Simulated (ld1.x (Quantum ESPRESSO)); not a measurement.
## Pseudopotential generation for Pb (Z = 82): ultrasoft, BLYP, fully relativistic.

The input file (ld1.x (Quantum ESPRESSO) 7.5):

```
&input
   title='Pb', zed=82., rel=2, dft='BLYP', iswitch=3,
   config='[Xe] 4f14 5d10 6s1 6p3', rel_dist='average',
   nld=5, rlderiv=3.40, eminld=-4.0, emaxld=5.0, deld=0.02
 /
 &inputp
   pseudotype=3, tm=.true., lloc=-2, rcloc=3.00,
   nlcc=.true., new_core_ps=.true., rcore=1.60,
   which_augfun='PSQ', rmatch_augfun_nc=.true.,
   file_pseudopw='Pb.UPF', file_wfcaegen='ae.wfc', file_wfcncgen='nc.wfc', file_beta='beta', file_chi='chi', file_wfcusgen='us.wfc'
 /
6
6S  1  0   1.00   0.00  1.45  1.90  0.0
6S  1  0   0.00  -0.55  1.45  1.90  0.0
6P  2  1   3.00   0.00  2.90  3.15  0.0
6P  2  1   0.00   0.70  2.90  3.15  0.0
5D  3  2  10.00   0.00  1.70  2.40  0.0
5D  3  2   0.00  -0.55  1.70  2.40  0.0
 &test
   configts(1)='5d10 6s1 6p3'
 /
```

Command:

```bash
ld1.x < Pb.in > Pb.out
```

Output (shortened: banner, matrices, multipoles, cross overlaps and the repeated all-electron block are left out):

```
Program LD1 v.7.5
     --------------------------- All-electron run ----------------------------

     Pb
     dirac relativistic calculation

     atomic number is 82.00
     dft =BLYP   lsd =0 sic =0 latt =0  beta=0.20 tr2=1.0E-14
     Exchange-correlation= BLYP
                           (   1   3   1   3   0   0   0)
     mesh =1281 r(mesh) =  98.81810 a.u. xmin = -7.00 dx = 0.01250
     1 Ry =  13.60569312 eV, c = 137.03599908

     n l j   nl                  e(Ry)          e(Ha)          e(eV)
     Spin orbit split results
     1 0 0.5 1S 1( 2.00)     -6467.2359     -3233.6179    -87991.2265
     2 0 0.5 2S 1( 2.00)     -1155.8035      -577.9018    -15725.5080
     2 1 0.5 2P 1( 2.00)     -1109.8492      -554.9246    -15100.2669
     2 1 1.5 2P 1( 4.00)      -948.8454      -474.4227    -12909.6987
     3 0 0.5 3S 1( 2.00)      -277.4824      -138.7412     -3775.3410
     3 1 0.5 3P 1( 2.00)      -256.7731      -128.3866     -3493.5761
     3 1 1.5 3P 1( 4.00)      -220.8511      -110.4256     -3004.8328
     4 0 0.5 4S 1( 2.00)       -62.8857       -31.4428      -855.6033
     4 1 0.5 4P 1( 2.00)       -53.9287       -26.9644      -733.7379
     4 1 1.5 4P 1( 4.00)       -45.1329       -22.5665      -614.0645
     3 2 1.5 3D 1( 4.00)      -186.8609       -93.4305     -2542.3725
     3 2 2.5 3D 1( 6.00)      -179.2183       -89.6092     -2438.3894
     5 0 0.5 5S 1( 2.00)       -10.6791        -5.3395      -145.2965
     5 1 0.5 5P 1( 2.00)        -7.6224        -3.8112      -103.7075
     5 1 1.5 5P 1( 4.00)        -5.9741        -2.9870       -81.2811
     4 2 1.5 4D 1( 4.00)       -30.5589       -15.2795      -415.7751
     4 2 2.5 4D 1( 6.00)       -28.9180       -14.4590      -393.4495
     4 3 2.5 4F 1( 6.00)       -10.0502        -5.0251      -136.7401
     4 3 3.5 4F 1( 8.00)        -9.6804        -4.8402      -131.7085
     5 2 1.5 5D 1( 4.00)        -1.7696        -0.8848       -24.0762
     5 2 2.5 5D 1( 6.00)        -1.5781        -0.7890       -21.4710
     6 0 0.5 6S 1( 1.00)        -0.9543        -0.4771       -12.9835
     6 1 0.5 6P 1( 1.00)        -0.3893        -0.1946        -5.2965
     6 1 1.5 6P 1( 2.00)        -0.2702        -0.1351        -3.6758
     Averaged results
     1 0     1S 1( 2.00)     -6467.2359     -3233.6179    -87991.2265
     2 0     2S 1( 2.00)     -1155.8035      -577.9018    -15725.5080
     2 1     2P 1( 6.00)     -1002.5133      -501.2566    -13639.8881
     3 0     3S 1( 2.00)      -277.4824      -138.7412     -3775.3410
     3 1     3P 1( 6.00)      -232.8251      -116.4126     -3167.7472
     4 0     4S 1( 2.00)       -62.8857       -31.4428      -855.6033
     4 1     4P 1( 6.00)       -48.0649       -24.0324      -653.9556
     3 2     3D 1(10.00)      -182.2754       -91.1377     -2479.9826
     5 0     5S 1( 2.00)       -10.6791        -5.3395      -145.2965
     5 1     5P 1( 6.00)        -6.5235        -3.2617       -88.7566
     4 2     4D 1(10.00)       -29.5744       -14.7872      -402.3798
     4 3     4F 1(14.00)        -9.8389        -4.9194      -133.8649
     5 2     5D 1(10.00)        -1.6547        -0.8273       -22.5131
     6 0     6S 1( 1.00)        -0.9543        -0.4771       -12.9835
     6 1     6P 1( 3.00)        -0.3099        -0.1549        -4.2161

     final scf error:  5.6E-15 reached in  30 iterations

     Etot =  -41858.694277 Ry,  -20929.347138 Ha, -569516.548861 eV

     Ekin =   48746.245611 Ry,   24373.122806 Ha,  663226.458682 eV
     Encl = -105958.034427 Ry,  -52979.017214 Ha,-1441632.500335 eV
     Eh   =   16135.580035 Ry,    8067.790018 Ha,  219535.750318 eV
     Exc  =    -782.485496 Ry,    -391.242748 Ha,  -10646.257526 eV

     normalization and overlap integrals

     s(1S/1S) =  1.000000  <r> =   0.0160  <r2> =    0.0004  r(max) =   0.0099
     s(2S/2S) =  1.000000  <r> =   0.0669  <r2> =    0.0054  r(max) =   0.0575
     s(2P/2P) =  1.000000  <r> =   0.0549  <r2> =    0.0038  r(max) =   0.0426
     s(2P/2P) =  1.000000  <r> =   0.0638  <r2> =    0.0050  r(max) =   0.0495
     s(3S/3S) =  1.000000  <r> =   0.1739  <r2> =    0.0348  r(max) =   0.1622
     s(3P/3P) =  1.000000  <r> =   0.1644  <r2> =    0.0316  r(max) =   0.1504
     s(3P/3P) =  1.000000  <r> =   0.1807  <r2> =    0.0379  r(max) =   0.1663
     s(4S/4S) =  1.000000  <r> =   0.3841  <r2> =    0.1667  r(max) =   0.3609
     s(4P/4P) =  1.000000  <r> =   0.3853  <r2> =    0.1691  r(max) =   0.3609
     s(4P/4P) =  1.000000  <r> =   0.4199  <r2> =    0.2004  r(max) =   0.3939
     s(3D/3D) =  1.000000  <r> =   0.1570  <r2> =    0.0289  r(max) =   0.1295
     s(3D/3D) =  1.000000  <r> =   0.1619  <r2> =    0.0306  r(max) =   0.1328
     s(5S/5S) =  1.000000  <r> =   0.8538  <r2> =    0.8171  r(max) =   0.7932
     s(5P/5P) =  1.000000  <r> =   0.9123  <r2> =    0.9387  r(max) =   0.8235
     s(5P/5P) =  1.000000  <r> =   1.0042  <r2> =    1.1383  r(max) =   0.9101
     s(4D/4D) =  1.000000  <r> =   0.4246  <r2> =    0.2083  r(max) =   0.3842
     s(4D/4D) =  1.000000  <r> =   0.4357  <r2> =    0.2191  r(max) =   0.3939
     s(4F/4F) =  1.000000  <r> =   0.4509  <r2> =    0.2435  r(max) =   0.3476
     s(4F/4F) =  1.000000  <r> =   0.4572  <r2> =    0.2504  r(max) =   0.3520
     s(5D/5D) =  1.000000  <r> =   1.2732  <r2> =    1.8854  r(max) =   1.0574
     s(5D/5D) =  1.000000  <r> =   1.3214  <r2> =    2.0350  r(max) =   1.0841
     s(6S/6S) =  1.000000  <r> =   2.2776  <r2> =    5.8865  r(max) =   1.9509
     s(6P/6P) =  1.000000  <r> =   2.9195  <r2> =    9.8890  r(max) =   2.3532
     s(6P/6P) =  1.000000  <r> =   3.3906  <r2> =   13.3996  r(max) =   2.7001

     ------------------------ End of All-electron run ------------------------

     --------------------- Generating US pseudopotential ---------------------

      Generating local potential from pseudized AE potential:
      Matching radius rcloc =   3.0000
      Enforcing V''(0)=0 (lloc=-2)

      Local pseudo, rcloc= 2.984 Estimated cut-off energy=     3.61 Ry

      Computing core charge for nlcc:

       r > 1.62 : true rho core
      Core charge pseudized with two Bessel functions
      Integrated core pseudo-charge :   8.13

     Fully relativistic calculation: |psi|^2

     Wfc 6S LC norm =  0.99989632 SC norm =  0.00010310 missing  0.00000058

     Wfc 6P LC norm =  0.99993933 SC norm =  0.00006047 missing  0.00000020

     Wfc 6P LC norm =  0.99995607 SC norm =  0.00004150 missing  0.00000243

     Wfc 5D LC norm =  0.99967276 SC norm =  0.00032723 missing  0.00000001

     Wfc 5D LC norm =  0.99969467 SC norm =  0.00030529 missing  0.00000005
      Wfc-us  6S rcutus= 1.903  Estimated cut-off energy=    12.13 Ry
      Wfc-us  6S rcutus= 1.903  Estimated cut-off energy=    12.64 Ry
      Wfc-us  6P rcutus= 3.137  Estimated cut-off energy=     8.03 Ry
      Wfc-us  6P rcutus= 3.137  Estimated cut-off energy=     7.82 Ry
      Wfc-us  6P rcutus= 3.137  Estimated cut-off energy=    13.41 Ry
      Wfc-us  6P rcutus= 3.137  Estimated cut-off energy=    11.15 Ry
      Wfc-us  5D rcutus= 2.383  Estimated cut-off energy=    21.68 Ry
      Wfc-us  5D rcutus= 2.383  Estimated cut-off energy=    21.56 Ry
      Wfc-us  5D rcutus= 2.383  Estimated cut-off energy=    37.44 Ry
      Wfc-us  5D rcutus= 2.383  Estimated cut-off energy=    36.91 Ry

     Q pseudized with Bessel functions
     Expected ecutrho=     143.1493 due to l1=  2   l2=  2

     ------------------- End of pseudopotential generation -------------------

     Computing logarithmic derivative in   3.40264
     Computing logarithmic derivative in   3.40264
     Computing the partial wave expansion
     R is outside the sphere for l=    0 j= 0.50
     R is outside the sphere for l=    0 j= 0.50
     R is outside the sphere for l=    1 j= 0.50
     R is outside the sphere for l=    1 j= 0.50
     R is outside the sphere for l=    1 j= 1.50
     R is outside the sphere for l=    1 j= 1.50
     R is outside the sphere for l=    2 j= 1.50
     R is outside the sphere for l=    2 j= 1.50
     R is outside the sphere for l=    2 j= 2.50
     R is outside the sphere for l=    2 j= 2.50

     ---------------------- Testing the pseudopotential ----------------------

     Pb
     dirac relativistic calculation

     atomic number is 82.00   valence charge is 14.00
     dft =BLYP   lsd =0 sic =0 latt =0  beta=0.20 tr2=1.0E-14
     mesh =1281 r(mesh) =  98.81810 xmin = -7.00 dx = 0.01250

     n l  j  nl             e AE (Ry)       e PS (Ry)    De AE-PS (Ry)
     3 2 1.5 5D   1( 4.00)       -1.76957       -1.76957       -0.00000
     3 2 2.5 5D   1( 6.00)       -1.57809       -1.57809        0.00000
     1 0 0.5 6S   1( 1.00)       -0.95427       -0.95427        0.00000
     2 1 0.5 6P   1( 1.00)       -0.38929       -0.38929        0.00000
     2 1 1.5 6P   1( 2.00)       -0.27017       -0.27017        0.00000

     eps = 1.7E-15  iter =  4

     Etot =  -41858.694277 Ry,  -20929.347138 Ha, -569516.548861 eV
     Etotps =  -133.360529 Ry,     -66.680264 Ha,   -1814.462427 eV

     Ekin =      19.747882 Ry,       9.873941 Ha,     268.683624 eV
     Encl =    -212.050481 Ry,    -106.025240 Ha,   -2885.093765 eV
     Ehrt =     104.910172 Ry,      52.455086 Ha,    1427.375609 eV
     Ecxc =     -31.451344 Ry,     -15.725672 Ha,    -427.917337 eV
     (Ecc =     -12.578038 Ry,      -6.289019 Ha,    -171.132932 eV)
     Epseu=     -14.516758 Ry,      -7.258379 Ha,    -197.510557 eV

     ---------------------- End of pseudopotential test ----------------------
```

The ghost test of this file was not conclusive. Its overlap operator is not positive definite in a basis up to 400 Ry (lowest eigenvalue s -0.06), so the file is unfit for use: the generalised eigenproblem breaks down once the basis is large enough, and its test numbers describe a broken file.

Generation and configuration tests took about 1.6 s on one core of a shared server CPU.

Transferability test of the new file with ld1.x, input:

```
&input
   title='Pb', zed=82., rel=2, dft='BLYP', iswitch=2,
   config='[Xe] 4f14 5d10 6s1 6p3', rel_dist='average'
 /
 &test
   file_pseudo='Pb.UPF', nconf=8,
   configts(1)='5d10 6s1 6p3',
   configts(2)='5d10 6s2 6p2',
   configts(3)='5d10 6s2 6p1',
   configts(4)='5d10 6s2 6p0',
   configts(5)='5d10 6s1 6p2',
   configts(6)='5d10 6s0 6p4',
   configts(7)='5d10 6s1 6p0',
   configts(8)='5d10 6s0 6p0'
 /
```

```bash
ld1.x < Pb.test.in > Pb.test.out
```

Pseudopotential blocks of its output, shortened (energy terms left out; the distinct warnings before each block abridged to one line each):

```
     ---------------------- Testing the pseudopotential ----------------------

     n l  j  nl             e AE (Ry)       e PS (Ry)    De AE-PS (Ry)
     3 2 1.5 5D   1( 4.00)       -1.76957       -1.76957       -0.00000
     3 2 2.5 5D   1( 6.00)       -1.57809       -1.57809        0.00000
     1 0 0.5 6S   1( 1.00)       -0.95427       -0.95427        0.00000
     2 1 0.5 6P   1( 1.00)       -0.38929       -0.38929        0.00000
     2 1 1.5 6P   1( 2.00)       -0.27017       -0.27017        0.00000

     eps = 2.2E-15  iter =  4

     Etot =  -41858.694277 Ry,  -20929.347138 Ha, -569516.548861 eV
     Etotps =  -133.360529 Ry,     -66.680264 Ha,   -1814.462428 eV

     ---------------------- End of pseudopotential test ----------------------

          Warning: n=3, l=2 expected 0 nodes, found 1
     ---------------------- Testing the pseudopotential ----------------------

     n l  j  nl             e AE (Ry)       e PS (Ry)    De AE-PS (Ry)
     3 2 1.5 5D   1( 4.00)       -1.64786       -1.64866        0.00080
     3 2 2.5 5D   1( 6.00)       -1.45794       -1.45923        0.00129
     1 0 0.5 6S   1( 2.00)       -0.87451       -0.87419       -0.00033
     2 1 0.5 6P   1( 0.67)       -0.33116       -0.33152        0.00036
     2 1 1.5 6P   1( 1.33)       -0.22425       -0.22435        0.00010

     eps = 3.6E-15  iter = 14

     Etot =  -41859.324100 Ry,  -20929.662050 Ha, -569525.118047 eV
     Etotps =  -133.990035 Ry,     -66.995017 Ha,   -1823.027294 eV
     dEtot_ae =      -0.629824 Ry
     dEtot_ps =      -0.629506 Ry,   Delta E=      -0.000317 Ry

     ---------------------- End of pseudopotential test ----------------------
```

The test run then stopped with an error in chargeps: “negative rho”.
